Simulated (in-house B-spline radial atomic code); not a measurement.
Response of the radon ion Rn⁶⁺ as one setting changes: the share of exact exchange in a PBE hybrid. A dash marks a strongly mixed or unbound state. Computed with an all-electron radial atomic-structure program (B-spline basis): linear response of the closed shell [Xe] 4f14 5d10 6s2 with the functional's adiabatic kernel; scalar-relativistic (spin-free one-electron X2C), finite nucleus, no spin-orbit coupling, no double excitations, S, P, D and F terms only; shells from n = 4 respond. Only terms of natural parity with L up to 3 were computed.

Spin-orbit coupling is strong here, so these LS terms don't match observed levels.

| share of exact exchange in a PBE hybrid | lowest 1P (eV) | lowest 3P, Tamm-Dancoff (eV) | minus highest occupied level (eV) | α (bohr³) |
| --- | --- | --- | --- | --- |
| 0 | 6s → 6p 21.041 | 6s → 6p 17.478 | 84.99 | 4.642 |
| 0.1 | 6s → 6p 20.909 | 6s → 6p 17.310 | 85.47 | 4.689 |
| 0.2 | 6s → 6p 20.773 | 6s → 6p 17.142 | 85.94 | 4.737 |
| 0.3 | 6s → 6p 20.636 | 6s → 6p 16.974 | 86.42 | 4.788 |
| 0.4 | ? | ? | ? | ? |
| 0.5 | 6s → 6p 20.353 | 6s → 6p 16.635 | 87.36 | 4.894 |
| 0.6 | 6s → 6p 20.208 | 6s → 6p 16.465 | 87.83 | 4.951 |
| 0.7 | ? | ? | ? | ? |
| 0.8 | 6s → 6p 19.912 | 6s → 6p 16.123 | 88.77 | 5.069 |
| 0.9 | 6s → 6p 19.760 | 6s → 6p 15.952 | 89.23 | 5.132 |
| 1 | 6s → 6p 19.605 | 6s → 6p 15.780 | 89.69 | 5.197 |

(1) What belongs in the row for 0.7?

(2) What belongs in the row for 0.4?

Results:

(1) lowest 1P (eV): 6s → 6p 20.061; lowest 3P, Tamm-Dancoff (eV): 6s → 6p 16.294; minus highest occupied level (eV): 88.30; α (bohr³): 5.009.

(2) lowest 1P (eV): 6s → 6p 20.496; lowest 3P, Tamm-Dancoff (eV): 6s → 6p 16.805; minus highest occupied level (eV): 86.89; α (bohr³): 4.84.

Time and hardware: 4 timed runs behind this took 4.6 to 6.3 s of wall time each, on one thread of Arm Neoverse N1. The hosts were shared with other jobs, which can slow a run.
